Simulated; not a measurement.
All-electron atom: S4+ in [Ne] 3s2. Calculated with a radial shooting solver on a logarithmic mesh with Libxc functionals: Dirac Kohn-Sham, PBE, spin-unpolarised, spherical densities, point nucleus.

Normalised radial functions P(r) = r R(r) (large component), r in bohr:

```
   r/bohr * 2s1/2, o 2p1/2, + 3s1/2 (the largest magnitude, 1.51, reaches the edge; | marks zero, & curves that meet)
 0.006275                             o+  *
 0.007075                             o+  *
 0.007914                             o + *
 0.008923                             o +  *
 0.009981                             o +  *
  0.01125                             o +   *
  0.01259                             o +   *
  0.01419                             o  +   *
    0.016                             |o +    *
   0.0179                             |o +    *
  0.02018                             |o +     *
  0.02257                             |o  +     *
  0.02545                             |o  +     *
  0.02846                             | o +      *
  0.03209                             | o +       *
   0.0359                             | o +       *
  0.04047                             |  o +      *
  0.04527                             |  o +       *
  0.05104                             |   o+       *
  0.05709                             |    &       *
  0.06437                             |   + o     *
  0.07258                             |   +  o   *
  0.08118                             |   +   o *
  0.09153                             |  +    * o
   0.1024                             | +   *    o
   0.1154                             |+  *        o
   0.1291                             +*             o
   0.1456                          * +|                o
   0.1628                       *  +  |                  o
   0.1836                   *     +   |                    o
   0.2053               *       +     |                     o
   0.2315           *          +      |                       o
    0.261       *             +       |                        o
    0.292     *               +       |                         o
   0.3292   *                +        |                         o
   0.3682  *                  +       |                         o
   0.4151  *                   +      |                        o
   0.4643   *                    +    |                      o
   0.5236     *                    +  |                    o
   0.5856        *                    +                  o
   0.6603           *                 |  +            o
   0.7385               *             |     +      o
   0.8327                  *          |         &
   0.9314                     *       |       o   +
     1.05                        *    |    o         +
    1.184                          *  |   o           +
    1.324                           * | o              +
    1.493                            *|o              +
     1.67                            *|o            +
    1.883                             &           +
    2.106                             &         +
    2.375                             &      +
    2.656                             &    +
    2.995                             &  +
     3.35                             & +
    3.777                             &+
    4.224                             &
    4.763                             &
```

2s1/2: eigenvalue -271.10 eV, 1 radial node at r = 0.132 bohr, <r> = 0.477 bohr, 90 % of the charge inside 0.747 bohr. 2p1/2: eigenvalue -217.01 eV, 0 radial nodes, <r> = 0.438 bohr, 90 % of the charge inside 0.729 bohr. 3s1/2: eigenvalue -65.924 eV, 2 radial nodes at r = 0.129, 0.592 bohr, <r> = 1.47 bohr, 90 % of the charge inside 2.16 bohr.

Cost: the run behind this took 0.06 s of wall time on one thread (processor not recorded).
